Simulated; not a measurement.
Reactions of CH₄ClFSi₂, SMILES `F[Si]1(Cl)C[SiH2]1`.

Gas-phase electronic energies from the program, PBE0-D4/def2-TZVP geometries. CBS: MP2 limit from def2 TZ/QZ plus the TZ coupled-cluster correction, frozen cores. Elements past krypton have def2 core potentials. For Br, Ga, Sn outer-core shells are correlated without core-valence functions, which leaves a few kJ/mol of doubt a bond. Scalar relativity is left out up to krypton. One conformer a species, not always the lowest. Close contacts that the SMILES don't draw, and that count in the energies: H···Si 1.64 Å in `F[Si]1([SiH3])C[SiH2]1`.

```json
{"reaction": "`F[Si]1(Cl)C[SiH2]1` + `O[Si]Br` → `O[Si]1(F)C[SiH2]1` + `Cl[Si]Br`", "MP2/CBS(def2) (kcal/mol)": "4.5"}
{"reaction": "`F[Si]1(Cl)C[SiH2]1` + `[SH][GaH][Cl]` → `F[Si]1(S)C[SiH2]1` + `[Cl][GaH][Cl]`", "MP2/CBS(def2) (kcal/mol)": "2.7"}
{"reaction": "`F[Si]1(Cl)C[SiH2]1` + `[SiH3]C[SiH2]Br` → `F[Si]1([SiH3])C[SiH2]1` + `ClC[SiH2]Br`", "MP2/CBS(def2) (kcal/mol)": "51.3"}
{"reaction": "`F[Si]1(Cl)C[SiH2]1` + `[F][SnH]([Br])[Br]` → `Cl[SiH]1C[SiH2]1` + `[F][Sn]([F])([Br])[Br]`", "MP2/CBS(def2) (kcal/mol)": "20.5"}
{"reaction": "`F[Si]1(Cl)C[SiH2]1` + `O[CH]([AlH2])[SiH3]` → `F[Si]1([AlH2])C[SiH2]1` + `OC([SiH3])Cl`", "MP2/CBS(def2) (kcal/mol)": "19.7"}
```

(1) Give the CCSD(T)/CBS values in the same order. (Estimate.)

Largest T1 diagnostic: 0.015, for `F[Si]1([SiH3])C[SiH2]1`.

Results:

(1) Computed: 4.1, 2.6, 47.7, 20.3, 16.8 kcal/mol.

Wall times of runs on species here (3 to 12 atoms): PBE0-D4/def2-TZVP relaxation (16 runs), 6 to 75 s each; PBE0-D4/def2-TZVP vibrational analysis (10 runs), 12 s to 2.8 min each. They ran on 2 to 4 threads of various AMD EPYC, Arm Neoverse and Intel Xeon processors (where recorded). Some hosts were shared, and the program was a development build.
